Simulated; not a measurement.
Cost and result for the atomization energy of CH4AlClO2 (9 atoms, 8 bonds).

```
atom   x (Å)   y (Å)   z (Å)
  O1   2.277   0.860  -0.018
  C2   1.177   0.192   0.175
 Cl3  -0.991  -1.981   1.181
  O4   0.116   0.506  -0.339
 Al5  -1.618  -0.394  -0.146
  H6   2.101   1.608  -0.612
  H7   1.286  -0.672   0.836
  H8  -1.880  -0.861  -1.637
  H9  -2.467   0.742   0.560
```

The species carries charge 0 and has multiplicity 1. The bonds changed during the relaxation, so this is another structure than the one it started from. Geometry: relaxed with PBE0-D4/def2-TZVP. It is one conformer, not always the lowest. Program: an electronic-structure code. All runs use 4 threads of an AMD EPYC 7B13 on a shared host. Times are those of one run each, without the atoms' runs, and a repeat can differ threefold. Electronic energies, without spin–orbit coupling; frozen cores. CCSD(T)/CBS adds CCSD(T) − MP2 in def2-TZVPP to the MP2 limit, and its time is that of the two runs behind it. T1 = 0.014. HSE06 is the plane-wave form, built on full-range PBE exchange.

CCSD(T)/CBS is a level of theory with its own doubt, some kJ/mol a heavy atom from the limit and from the frozen cores, so smaller differences don't rank the functionals.

```
                             level  functions  wall time  atomization (kJ/mol)  difference from CCSD(T)/CBS  per bond
                BLYP-D4/def2-TZVPP        233      1.5 s                3226.0                        -15.1      -1.9
                PBE0-D4/def2-TZVPP        233      2.3 s                3213.0                        -28.1      -3.5
               HSE06-D4/def2-TZVPP        233      2.4 s                3215.6                        -25.5      -3.2
                  CCSD(T)/def2-SVP         98      2.7 s                3064.9                       -176.2     -22.0
r2SCAN-D4/def2-TZVPP (with forces)        233      3.1 s                3253.0                         11.9       1.5
             r2SCANh-D4/def2-TZVPP        233      3.5 s                3220.7                        -20.4      -2.6
                 B2PLYP/def2-TZVPP        233      3.6 s                3191.0                        -50.1      -6.3
               PBE-QIDH/def2-TZVPP        233      3.7 s                3195.2                        -45.9      -5.7
                ωB97X-V/def2-TZVPP        233      4.8 s                3243.7                          2.6       0.3
                 B97M-V/def2-TZVPP        233      5.5 s                3266.2                         25.1       3.1
                    MP2/def2-QZVPP        431       13 s                3289.4                         48.3       6.0
                CCSD(T)/def2-TZVPP        233       69 s                3145.3                        -95.8     -12.0
                 CCSD(T)/CBS(def2)          –       82 s                3241.1                          0.0       0.0
```

In def2-TZVPP, CCSD(T) changes the Hartree–Fock value by +847.1 kJ/mol (the triples alone add +57.9 kJ/mol) and MP2 changes it by +934.3 kJ/mol; breaking electron pairs costs correlation energy, which Hartree–Fock lacks. Leaving LDA and LC-ωPBE aside and taking each functional with its dispersion term where it has one, the values, not all of them listed here, spread over 201.0 kJ/mol, from BHLYP-D4 to PBE-D4. LDA lies +461.0 kJ/mol from PBE without D4, its usual overbinding. The D4 term adds +28.6 kJ/mol with B3LYP and +15.1 kJ/mol with PBE0; it sums over pairs of atoms, weighted by their polarisabilities, and B3LYP, whose exchange is more repulsive, gets the larger term.

B3LYP here is the variant with VWN-RPA as its local correlation; programs differ in this.
